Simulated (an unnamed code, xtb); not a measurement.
Ranking isomers of C2H9AlS

5 gas-phase structures of C2H9AlS, from a drawn sample of its isomers (lower ones may exist). Each was relaxed with GFN2-xTB; where two conformers were screened, the lower at r2SCAN-D4/def2-SVP is listed:

A. a singlet given by its coordinates
B. `C[CH2][AlH2-][SH2+]`, a singlet
C. `CC[SH+][AlH3-]`, a singlet
D. `[CH3][AlH2-][SH+]C`, a singlet
E. `C[S+](C)[AlH3-]`, a singlet

A (Å):

```csv
atom,x (Å),y (Å),z (Å)
C,1.4720,0.3993,0.9567
C,-1.7019,-0.2738,-0.5069
Al,-0.1673,0.9301,-0.0431
S,-1.3642,2.0781,1.9244
H,1.2867,-0.1683,1.8783
H,2.1419,-0.2251,0.3538
H,2.0654,1.2741,1.2521
H,-0.1600,2.2891,-0.8120
H,-2.1365,-0.8751,0.3026
H,-1.3816,-0.9996,-1.2631
H,-2.5386,0.2691,-0.9685
H,-2.3865,2.2746,1.0996
H,-1.8593,0.9205,2.3532
```

Close contacts (Å): C1–Al3 1.99, C2–Al3 2.00, Al3–S4 2.57, C1–H5 1.10, C1–H6 1.10, C1–H7 1.10, C2–H9 1.10, C2–H10 1.10, C2–H11 1.10, Al3–H8 1.56, S4–H12 1.33, S4–H13 1.33.

Q: Estimate their order in r2SCAN-D4/def2-SVP energy at these geometries, lowest first.

A: Calculated order at r2SCAN-D4/def2-SVP: A (0.000), D (0.477), B (0.529), C (0.664), E (0.667) eV. Less than 1 kcal/mol parts C and E, so the order within that pair means little.

Energies above the lowest of each column, in eV; the last columns are at PBE0-D4/def2-SVP geometries and were run for some of them only (a dash: not run or not comparable):

| structure | GFN2-xTB | HF/STO-3G | r2SCAN-D4/def2-SVP | PBE0-D4/def2-SVP | CCSD(T)/def2-SVP + ΔMP2/def2-TZVPP |
| --- | --- | --- | --- | --- | --- |
| A | 1.130 | 0.000 | 0.000 | 0.000 | 0.000 |
| D | 0.684 | 0.539 | 0.477 | 0.360 | 0.369 |
| B | 0.822 | 0.645 | 0.529 | 0.483 | 0.564 |
| C | 0.000 | 0.939 | 0.664 | – | – |
| E | 0.190 | 0.708 | 0.667 | 0.599 | 0.613 |

CCSD(T)/def2-SVP + ΔMP2/def2-TZVPP puts A lowest of those it was run on; GFN2-xTB picks C. Flexible structures stand in one conformer each, not always the lowest. Frequencies (PBE0-D4/def2-SVP) were run for A, B, D, E alone. The ΔMP2 step shifts differences by up to 0.164 eV, which makes them less sure. ΔMP2 is the change of the MP2 energy from the smaller to the larger basis.

Over these structures GFN2-xTB departs from r2SCAN-D4/def2-SVP by 0.535 eV on average once a common shift is removed. The r2SCAN-D4/def2-SVP energy: about 2.2 s on a shared host (unnamed code).

Hardware used for the timed runs behind this: 2 threads of Arm Neoverse V1. The machines were shared with other jobs. The unnamed code was a development build.
